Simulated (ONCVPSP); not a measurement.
Building the ONCV potential for palladium (Wu-Cohen, scalar-relativistic).

Pd (Z = 46), optimised norm-conserving Vanderbilt (ONCV), made with ONCVPSP 4.0.1 (Wu-Cohen, scalar-relativistic). Core [Kr], reference 4d9 (charge +1). Waves: s scattering state at 0.47 Ha: rc 1.95 bohr, ncon 4, nbas 6, qcut 3.5 1/bohr, 2 projectors, debl 3.9 Ha; p scattering state at 0.42 Ha: rc 1.75 bohr, ncon 4, nbas 8, qcut 5 1/bohr, 1 projector; 4d: rc 2.10 bohr, ncon 4, nbas 9, qcut 8.2 1/bohr, 3 projectors, debl 3.6 Ha. Local part: polynomial inside 1.60 bohr (lpopt 5, dvloc0 0 Ha). Core correction: Teter function fitted to the true core (icmod 2), fcfact 0.5.

All-electron outer shells of the reference configuration (Wu-Cohen, scalar-relativistic, ld1.x):

| shell | level (eV) | outermost node (bohr) | outermost maximum (bohr) |
| --- | --- | --- | --- |
| 4d | -14.62 | 0.45 | 1.09 |

Q: Does the generator finish with these settings?

A: No. ONCVPSP 4.0.1 stopped with "test_data: must have ncon+3 <= nbas <= ncon+5, l= 0": the input breaks a rule of the program on the basis size: nbas must lie between ncon + 3 and ncon + 5.

The ONCVPSP run behind this lasted 0.01 s of wall time on one thread (processor not recorded).
